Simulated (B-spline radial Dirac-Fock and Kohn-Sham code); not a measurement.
**Cf⁷⁺: non-radiative channels of the 4f5/2 vacancy**

System: the Cf⁷⁺ ion, configuration [Rn] 5f5.

Method: one-electron (LDA, Dirac) transition rates at Dirac-Fock energies. Computed with a radial B-spline solver. Kinetic energies are configuration averages from the vacuum level; the two-hole energies are estimated from single-hole states.

| transition | kinetic energy (eV) | width (meV) | share (%) |
| --- | --- | --- | --- |
| N6-O3O4 | 3.07 | 45.1 | 11.4 |
| N6-O2P1 | 16.47 | 7.09 | 1.8 |
| N6-O3O5 | 17.78 | 32.8 | 8.3 |
| N6-O2O6 | 63.29 | 30.6 | 7.8 |
| N6-O2O7 | 65.12 | 6.02 | 1.5 |
| N6-O2P3 | 67.02 | 7.35 | 1.9 |
| N6-O4O5 | 137.9 | 10.9 | 2.8 |
| N6-O3O6 | 148.1 | 48.0 | 12.2 |
| N6-O4O6 | 270.7 | 43.3 | 11.0 |
| N6-O4O7 | 272.0 | 5.12 | 1.3 |
| N6-O5O6 | 283.1 | 65.0 | 16.4 |
| N6-O6P1 | 366.2 | 6.50 | 1.6 |
| N6-O6P2 | 396.5 | 6.32 | 1.6 |
| N6-O6O6 | 414.0 | 13.0 | 3.3 |
| N6-O6O7 | 416.1 | 21.7 | 5.5 |
| N6-O6P3 | 416.3 | 9.77 | 2.5 |

Channels within a few eV of threshold rest on estimated energies and may be closed in reality. The listed channels hold 91 % of the non-radiative rate. Summed by principal shells, of 0.395 eV in all: NOO 84.4 %, NOP 15.4 %, NPP 0.2 %.
